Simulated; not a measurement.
The gradient vanishes at this geometry of WF2Cl4 (point group C2v).

```xyz
7

W      0.0353     0.0000     0.0669
F     -0.3116     0.0000     1.8823
F      1.7296     0.0000     0.8056
Cl     0.9454     1.5351    -1.3786
Cl    -1.6720     1.5348     0.0011
Cl    -1.6720    -1.5348     0.0011
Cl     0.9454    -1.5351    -1.3786
```
Charge 0, spin multiplicity 1.

**Question.** Is this stationary point a minimum or a saddle point for PBE0/def2-TZVP with def2 ECPs, restricted? Give the evidence from the Hessian.

**Answer.** First-order saddle, 70i cm⁻¹. Harmonic wavenumbers (cm⁻¹): 70i, 135, 165, 189, 210, 218 (the lowest ones). The lowest imaginary mode moves mainly all four Cl atoms and both F atoms. Stepping along it and relaxing lowers the energy by 67.4 kJ/mol: the bonds are kept, in a shape that is octahedral, trans Cl/Cl, Cl/F, Cl/F (that point against this one: sorted bond angles differing by up to 44°), and the point group is then C2v (minimum). Another start of this set ends 5.45 kJ/mol lower than the final point (octahedral, trans Cl/Cl, Cl/Cl, F/F; that end against the final point: bond angles of like kind differing by up to 93°; D4h). Spin–orbit coupling is left out, which matters for heavy atoms.
